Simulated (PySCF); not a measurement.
**Structure elucidation problem**

An unknown has the formula C₄H₁₁BO₂. Its calculated NMR data are:

1H NMR (400 MHz, computed): δ 5.18 (br, 1H), 3.96 (s, 3H), 3.24 (s, 3H), 3.14 (t, J = 8.3 Hz, 2H), 1.35 (t, J = 8.3 Hz, 2H).

13C{1H} NMR (computed): δ 70.3 (CH2), 62.7 (CH3), 59.0 (CH3), 27.5 (CH2).

Level of theory: σ from GIAO-PBE0/pcSseg-1, J: B3LYP/pcJ-1 (spin–dipole term only in couplings to heteroatoms), geometry from PBE0-D3(BJ)/def2-SVP, in PySCF (one averaged value for each set of equivalent atoms, in vacuum, a single conformation, non-relativistic).

Chemical shifts δ = σref − σ; 1H, 13C against TMS, all at this level.

Which candidate is it?
A. COBOC(C)C
B. COBCCOC
C. CC(C)(C)B(O)O

Results:

B. 

- 4 carbon signals for 4 carbons: no two carbons are equivalent.
- Carbon types of the structure: 2 × CH2, 2 × CH3, leaving 1 H on heteroatoms.
- δC 70.3: sp3 CH2 bonded to O; deshielded by the electronegative neighbour.
- δC 62.7, 59.0: methyl carbon bonded to O; the inductive effect lowers its shielding.
- δH 5.18: hydrogen on a boron bonded to C, O.
- δH 3.96, 3.24: hydrogen on a methyl carbon bonded to O; its carbon carries O, which withdraws density.
- δH 3.14: hydrogen on an sp3 CH2 bonded to O; its carbon carries O, hence the downfield position.
- The protons at 1.35 and 3.14 share a coupling of 8.3 Hz (vicinal).

The others: COBOC(C)C would give 3 carbon signals, not 4; CC(C)(C)B(O)O would give 2 carbon signals, not 4.

Hydrogens on boron are broadened and split by 11B (spin 3/2, 80 %) and 10B (spin 3). A carbon bonded to boron is broadened by the quadrupolar boron nucleus and is often missing from a measured spectrum. Splittings below 1 Hz are ignored in the labels, and close J values are merged. Unscaled 3J(H,H) at this level run about 10 % above measured values. Shifts are as computed. Against solution values, carbons near 30 ppm lie about +2 ppm off and those near 130 ppm about +5 ppm. Of 1313 compounds with measured shifts, 239 miss one by over three times the rms of a fit or turn the order of signals round; such compounds aren't used in these exercises. Across freely rotating sp3–sp3 bonds, 3J(H,H) is taken as (2 J gauche + J anti)/3 from the one conformer, which assumes equal rotamer populations. Vicinal couplings across rotatable single bonds and in flexible rings belong to the one computed conformer; a conformer average would change them.

Wall time of the runs with 18 atoms in the input: PBE0/pcSseg-1 NMR shielding (3 runs), 24 to 39 s each; B3LYP/pcJ-1 indirect spin-spin coupling, 79 s. They ran on one thread of Arm Neoverse N1 or Arm Neoverse V2. Each time covers all that its run computed. The hosts were shared with other jobs, which can slow a run.
